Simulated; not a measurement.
The bohrium ion Bh2+, configuration [Rn] 5f14 6d4 7s1 (the NIST ground configuration). Calculated with a radial shooting solver on a logarithmic mesh with Libxc functionals: scalar-relativistic Kohn-Sham, exchange-only PBE, spin-unpolarised, spherical densities, finite nucleus; Fermi nuclear charge, rms radius 5.97 fm (estimated from 0.836 A^(1/3) + 0.57 fm).

Local quantities along the radius. ELF = 1/(1 + alpha^2) is the electron localisation function; alpha = (tau - tau_W)/tau_unif compares the Pauli kinetic energy density with that of the uniform gas; r v_xc is r times the local exchange-correlation potential (hartree bohr). tau is taken from the large components.

r (bohr),ELF,alpha,r v_xc
0.0007482,1.000,0.01523,-0.1807
0.0008781,1.000,0.01694,-0.1928
0.001022,1.000,0.01891,-0.2059
0.00119,1.000,0.02132,-0.2206
0.001397,0.999,0.02450,-0.2379
0.001626,0.999,0.02833,-0.2562
0.001908,0.999,0.03354,-0.2772
0.002221,0.998,0.04005,-0.2988
0.002586,0.998,0.04875,-0.3216
0.003034,0.996,0.06137,-0.3466
0.003532,0.994,0.07830,-0.3709
0.004145,0.989,0.1042,-0.3963
0.004826,0.981,0.1407,-0.4195
0.005618,0.963,0.1959,-0.4412
0.006593,0.924,0.2863,-0.4615
0.007675,0.850,0.4198,-0.4778
0.009007,0.715,0.6315,-0.4919
0.01049,0.549,0.9059,-0.5029
0.01221,0.408,1.203,-0.5131
0.01432,0.338,1.400,-0.5286
0.01668,0.354,1.350,-0.5618
0.01957,0.453,1.099,-0.6248
0.02278,0.587,0.8384,-0.6995
0.02652,0.698,0.6573,-0.7724
0.03112,0.751,0.5761,-0.8347
0.03623,0.731,0.6068,-0.8727
0.04252,0.622,0.7787,-0.8874
0.0495,0.460,1.084,-0.8847
0.05763,0.354,1.351,-0.8907
0.06762,0.391,1.248,-0.9582
0.07873,0.541,0.9219,-1.077
0.09165,0.670,0.7014,-1.183
0.1076,0.687,0.6745,-1.235
0.1252,0.563,0.8802,-1.218
0.1469,0.369,1.307,-1.169
0.1711,0.351,1.358,-1.201
0.1991,0.525,0.9508,-1.353
0.2337,0.686,0.6766,-1.482
0.272,0.692,0.6665,-1.491
0.3192,0.528,0.9462,-1.380
0.3717,0.316,1.471,-1.242
0.4327,0.336,1.406,-1.237
0.5077,0.558,0.8893,-1.385
0.5911,0.646,0.7399,-1.454
0.6937,0.593,0.8290,-1.426
0.8075,0.502,0.9963,-1.350
0.9401,0.459,1.087,-1.277
1.103,0.481,1.038,-1.217
1.284,0.508,0.9833,-1.149
1.507,0.479,1.044,-1.053
1.755,0.396,1.235,-0.9490
2.043,0.313,1.482,-0.8511
2.397,0.261,1.683,-0.7555
2.791,0.227,1.843,-0.6586
3.275,0.175,2.173,-0.5587
3.812,0.104,2.931,-0.5023
4.438,0.043,4.745,-0.4652
5.208,0.010,9.934,-0.3718
6.063,0.002,25.72,-0.2444
7.115,0.000,93.77,-0.1301

On this mesh the ELF has minima near r = 0.014, 0.058, 0.17, 0.37 bohr, which separate the shells, and maxima near 0.031 (0.75), 0.11 (0.69), 0.27 (0.69), 0.59 (0.65), 1.3 (0.51).

Timing: the calculation behind this took 0.25 s (wall time) on one thread of Arm Neoverse N1. The host was shared with other jobs, which can slow a run.
